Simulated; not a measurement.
Reactions of `[CH3][GeH2][CH3]`.

Computed with an electronic-structure code on PBE0-D4/def2-TZVP structures; ΔE is electronic, products minus reactants. CBS: MP2 limit from def2 TZ/QZ plus the TZ coupled-cluster correction, frozen cores. This one scheme is used for every species, atoms too. DFT in def2-TZVPP. B3LYP here is the variant with VWN-RPA as its local correlation; programs differ in this. No spin–orbit coupling; open shells (•) take unrestricted orbitals. Spin–orbit coupling would lower the free atoms: a little for C; clearly for Ge. Bonds to Br, Ge, Se are less sure, by a few kJ/mol each and by 10 to 20 or more in all where they break to atoms, as the def2 sets lack core-valence functions. Scalar relativity is left out up to krypton. One conformer a species, not always the lowest.

```tsv
reaction	B3LYP-D4 (kJ/mol)	HF/CBS(def2) (kJ/mol)	PBE0-D4 (kJ/mol)	CCSD(T)/CBS(def2) (kJ/mol)
`[CH3][GeH2][CH3]` + `OBO` → `[CH3][GeH2][B](O)O` + CH₄	1	19	-1	3
`[CH3][GeH2][CH3]` + HBr → `[CH3][GeH2][Br]` + CH₄	-112	-124	-110	-106
`[CH3][GeH2][CH3]` → `[CH3]`• + `[CH3][GeH2]`•	335	238	344	359
`[CH3][GeH2][CH3]` → 2 C• + Ge• + 8 H•	3760	2868	3755	3775
`[CH3][GeH2][CH3]` + `OC(S)S` → `CSC(O)S` + `[CH3][GeH3]`	32	33	32	35
`[CH3][GeH2][CH3]` + H₂Se → `[CH3][GeH2][SeH]` + CH₄	-85	-85	-84	-80
```

Largest T1 diagnostic: 0.013, for `OBO`.

Wall-clock times of runs on species here (2 to 12 atoms): PBE0-D4/def2-TZVPP single point (13 runs), 0.25 to 7 s each; PBE0-D4/def2-TZVP vibrational analysis (11 runs), 1.7 s to 4.2 min each. They ran on 2 to 4 threads of various AMD EPYC, Arm Neoverse and Intel Xeon processors (where recorded). Some hosts were shared, so the times are rough. The program was a development build.
